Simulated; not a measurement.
Isoelectronic series with 9 electrons, all held in the configuration [He] 2s2 2p5, which need not be the ground one along the series. Calculated with a radial shooting solver on a logarithmic mesh with Libxc functionals: scalar-relativistic Kohn-Sham, BLYP, spin-unpolarised, spherical densities, point nucleus. Total energies (hartree) and mean radii <r> (bohr):

| ion | E (hartree) | 2p | 2s | 1s |
|---|---|---|---|---|
| F | -99.83694 | 1.107 | 1.004 | 0.1763 |
| Cl8+ | -433.73281 | 0.3863 | 0.4293 | 0.09086 |
| Mn16+ | -1012.40191 | 0.2370 | 0.2708 | 0.06081 |
| As24+ | -1841.38396 | 0.1707 | 0.1967 | 0.04543 |
| Nb32+ | -2929.05800 | 0.1330 | 0.1536 | 0.03604 |
| In40+ | -4286.94686 | 0.1085 | 0.1251 | 0.02967 |
| La48+ | -5930.3699 | 0.09139 | 0.1048 | 0.02503 |
| Tb56+ | -7879.4499 | 0.07863 | 0.08943 | 0.02147 |
| Ta64+ | -10160.6689 | 0.06874 | 0.07733 | 0.01863 |
| Tl72+ | -12809.3436 | 0.06082 | 0.06744 | 0.01629 |
| Ac80+ | -15873.7610 | 0.05432 | 0.05912 | 0.01429 |
| Bk88+ | -19422.5532 | 0.04888 | 0.05191 | 0.01255 |
| Db96+ | -23559.1075 | 0.04423 | 0.04551 | 0.01098 |

Time and hardware: 13 timed runs behind this needed 0.02 to 0.04 s of wall time each (median 0.03 s), on one thread (processor not recorded).
